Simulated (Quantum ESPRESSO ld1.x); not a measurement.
The numbers below are computed, except where a source is named.
The americium ion Am43+, configuration [Ar] 3d10 4s2 4p5 4d10 4f6 5f1 (not the ground configuration). Level of theory: scalar-relativistic Kohn-Sham, LDA (Slater exchange, VWN5 correlation), spin-polarised, spherical densities, point nucleus; open shells are filled with parallel spins first (ld1.x of Quantum ESPRESSO 7.5).

X-ray form factor f0, the Fourier transform of the density (f0(0) = 52):

sin(theta)/lambda (1/angstrom),f0 (electrons)
0.05,51.940
0.1,51.760
0.15,51.462
0.2,51.051
0.25,50.531
0.3,49.909
0.4,48.385
0.5,46.547
0.6,44.468
0.8,39.879
1,35.150
1.25,29.633
1.5,24.961
2,18.540

The calculation behind this took 0.84 s of wall time on one thread (processor not recorded).
